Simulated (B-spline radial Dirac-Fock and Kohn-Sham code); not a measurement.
No³⁺: non-radiative channels of the 2s vacancy

System: No³⁺ in the configuration [Rn] 5f13, inside a Watson sphere of charge -3 and radius 2 Å (a model of the Madelung potential; inside it an electron's potential energy is raised by 21.6 eV).

The computed values come from a radial finite-basis atomic code: one-electron (LDA, Dirac) transition rates at Dirac-Fock energies. Kinetic energies are configuration averages from the vacuum level; the two-hole energies are estimated from single-hole states.

```
transition  kinetic energy (eV)  width (meV)  share (%)
   L1-L2N6                    –          194        1.4
   L1-L2N7                    –          260        1.9
   L1-L2O1                432.6         99.8        0.7
   L1-L2O2                521.6         69.6        0.5
   L1-L3M3               1517.3          402        2.9
   L1-L3M4               2173.2         3320       24.3
   L1-L3M5               2474.0         3850       28.2
   L1-L3N1               5195.9          252        1.8
   L1-L3N2               5400.7          101        0.7
   L1-L3N3               5833.3          110        0.8
   L1-L3N4               6155.0          578        4.2
   L1-L3N5               6233.2          659        4.8
   L1-L3N6                    –          317        2.3
   L1-L3N7                    –          369        2.7
   L1-L3O4               7171.5          123        0.9
   L1-L3O5               7189.0          138        1.0
   L1-M1M1              13732.3         96.3        0.7
   L1-M1M2              14193.3          206        1.5
   L1-M1M3              15730.8          262        1.9
   L1-M1M4              16391.1          184        1.3
   L1-M1M5              16679.8          205        1.5
   L1-M2M5              17117.0         96.7        0.7
   L1-M4M5              19322.6          265        1.9
   L1-M1N3              20006.1         71.5        0.5
```

A dash stands for an energy that rests on an unreliable hole state.

Coster-Kronig rates are the weakest part of this model and often come out 1.5 to 2.5 times too large. The listed channels hold 90 % of the non-radiative rate. Summed by principal shells, of 13.6 eV in all: LLM 55.5 %, LLN 20.8 %, LMM 10.6 %, LLO 5.6 %, LMN 4.9 %, LMO 1.1 %.
